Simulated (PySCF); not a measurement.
From one molecule to another.

First species: C5H7Cl.
Bonds: C1–C2 (double), C2–C3, C3–C4, C4–C5 (double), C4–Cl6. Hydrogens: H7, H8 on C1; H9 on C2; H10, H11 on C3; H12, H13 on C5.

Second species: C5H12O2Si2.
Geometry (GFN2-xTB, Å), atoms numbered from 1 in this order:
```xyz
21
C5H12O2Si2 angstrom
C     -0.8554    2.9870   -0.7883
C     -1.3244    2.0633   -0.1879
C     -1.8623    0.9395    0.5318
Si    -0.9330   -0.6623    0.1102
O     -1.4928   -1.7041    1.2165
C     -1.0431   -3.0060    1.4562
O      0.6704   -0.4939    0.2761
Si     2.0491    0.3527    0.0749
C      2.1848    0.9280   -1.7249
H     -0.4657    3.8124   -1.3045
H     -1.7940    1.1422    1.6030
H     -2.9200    0.8351    0.2868
H     -1.1459   -1.1202   -1.2629
H      0.0472   -3.0399    1.4851
H     -1.4448   -3.3292    2.4170
H     -1.3963   -3.6785    0.6713
H      2.0191    1.4841    1.0038
H      3.0746   -0.6337    0.4300
H      3.0853    1.5111   -1.8910
H      2.2069    0.0841   -2.4099
H      1.3313    1.5452   -1.9937
```

Levels: PBE0/pcSseg-1 for dipole moment, HOMO energy, LUMO energy and HOMO–LUMO gap; GFN2-xTB for rotational constant A and rotational constant C. Geometries: GFN2-xTB. Each species is one conformer at its optimised geometry, gas phase, non-relativistic unless stated. Electronic properties by PySCF.

The conformers computed, where there is a choice (atom-mapped SMILES and torsion angles):
- `[CH2:1]=[CH:2][CH2:3][C:4](=[CH2:5])[Cl:6]`: C1–C2–C3–C4 -119°, C2–C3–C4–C5 109°
- `[CH:1]#[C:2][CH2:3][Si@H:4]([O:5][CH3:6])[O:7][SiH2:8][CH3:9]`: C2–C3–Si4–O5 169°, C3–Si4–O5–C6 -173°, C3–Si4–O7–Si8 -43°, Si4–O7–Si8–C9 -50°

```tsv
property	column X	column Y
dipole moment	0.98 D	1.53 D
HOMO energy	-7.41 eV	-7.37 eV
LUMO energy	0.79 eV	-0.24 eV
HOMO–LUMO gap	8.20 eV	7.13 eV
rotational constant A	1.379 GHz	4.906 GHz
rotational constant C	0.581 GHz	1.447 GHz
```

Problem. Which column belongs to which species?

Solution. Column X is the second species and column Y the first. The first has 13 atoms and 54 electrons, the second 21 and 86.

Problem. How does each property change from the first species to the second?

Solution. dipole moment -0.55 D; HOMO energy -0.04 eV; LUMO energy +1.03 eV; HOMO–LUMO gap +1.07 eV; rotational constant A -3.527 GHz; rotational constant C -0.866 GHz.

On the first: The dipole equals about 5.1 × 10⁻³⁰ C·m (1 D = 3.33564 × 10⁻³⁰ C·m).

On the second: In atomic units the dipole is 0.39 e·bohr (1 au = 2.5417 D).

Cost: of two timed runs behind this (PBE0/pcSseg-1 NMR shielding; inputs of 13 to 21 atoms), the shorter took 15 s of wall time and the longer 47 s, on one thread of Arm Neoverse V1 or Intel Xeon Platinum 8488C. The hosts were shared with other jobs.
